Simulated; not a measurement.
Effect of the nuclear size on neutral rutherfordium, [Rn] 5f14 6d2 7s2. All-electron calculation, Dirac Kohn-Sham, LDA (Slater exchange, Perdew-Wang correlation), spin-unpolarised, spherical densities, finite nucleus; open shells are shared between the two j in proportion to 2j + 1; Fermi nuclear charge, rms radius 5.95 fm. Program: a radial shooting solver on a logarithmic mesh with Libxc functionals. The rms radius is varied about that value; shifts are against it.

rms radius (fm)  total energy shift (eV)  density at nucleus (e/bohr^3)  1s1/2 shift (meV)  2s1/2 shift (meV)  6s1/2 shift (meV)  6p1/2 shift (meV)  7s1/2 shift (meV)  7p1/2 (empty) shift (meV)  6d5/2 shift (meV)
4.9888                              -361                      1.958e+07            -134000             -25800              -98.1              -4.91              -7.18                       1.21               3.83
5.6139                              -129                      1.789e+07             -47700              -9220              -35.0              -1.76              -2.56                      0.429               1.37
5.9532                                 0                      1.711e+07              0.000              0.000              0.000              0.000              0.000                      0.000              0.000
6.1675                              82.3                      1.665e+07              30500               5880               22.3               1.13               1.63                     -0.274             -0.873
6.9295                               380                      1.523e+07             141000              27200                103               5.27               7.54                      -1.26              -4.04

Slopes of the eigenvalues against <r^2> in GHz/fm^2, as finite differences over the two radii next to the reference (eigenvalue slopes, not the field-shift constants of lines): 1s1/2 2900000, 2s1/2 560000, 6s1/2 2120, 6p1/2 107, 7s1/2 155, 7p1/2 (empty) -26.1, 6d5/2 -83.0.

Cost: 5 timed runs behind this took 0.25 to 0.31 s of wall time each (median 0.28 s), on one thread (processor not recorded).
